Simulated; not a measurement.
Input (BHLYP/def2-TZVPD):

Input:
```yaml
crystal:
  periodic: [false, false, false]
  atoms:
    - {symbol: Li, position_ang: [-0.00000000, -0.00000000, -0.42399676]}
    - {symbol: H, position_ang: [0.00000000, 0.00000000, 1.27199027]}
basis:
  gaussian:
    orbitals: def2-TZVPD
hamiltonian:
  xc: {name: BHLYP}
```

End of the output:

```
integrals: 0.00 GiB planned
216 factors; their error is unknown
mean field: 0.05 GiB planned
mean field evaluation 1: about -219.0813 eV, gradient 1.0e1 eV
mean field evaluation 2: about -219.5824 eV, gradient 2.5e0 eV
mean field evaluation 4: about -219.6173 eV, gradient 1.4e-1 eV
mean field evaluation 8: about -219.6172 eV, gradient 7.6e-3 eV
mean field -219.61723346 eV, -8.0707844676 hartree, gradient 7.5e-5 eV, S^2 0.000000; 0 other end points of the search recorded, 0 dependent functions left out
reference -219.61737256 eV, -8.0707895797 hartree; 2, 2 occupied and 24, 24 virtual orbitals, 216 factors
Total energy: -219.61737256 eV, -8.0707895797 hartree
```

This state (charge 0, singlet) is run at the relaxed geometry of the species with charge -1 and multiplicity 2.
